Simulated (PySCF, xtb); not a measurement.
CH₈OSi₂, SMILES [SiH3]CO[SiH3]. One conformer was computed; it need not be the lowest.

Harmonic wavenumbers (cm⁻¹) from xtb 6.7.1 with GFN2-xTB at its own minimum, in rising order: 43, 109, 128, 212, 267, 500, 538, 601, 630, 708, 744, 752, 773, 780, 785, 801, 818, 848, 1145, 1221, 1283, 1476, 2197, 2233, 2266, 2277, 2294, 2349, 2894, 2921.

Task: What does PySCF with PBE-D3(BJ)/def2-SVP give at its own minimum? (An estimate is asked for; the answer gives what the named calculation found.)

Result: 44, 96, 137, 215, 227, 472, 538, 679, 706, 715, 751, 834, 872, 892, 905, 914, 919, 953, 1096, 1222, 1243, 1406, 2140, 2145, 2155, 2173, 2183, 2208, 2914, 2990. Paired by order, the mean absolute difference is 62 cm⁻¹ and the zero-point energies are 49.5 and 49.7 kcal/mol.
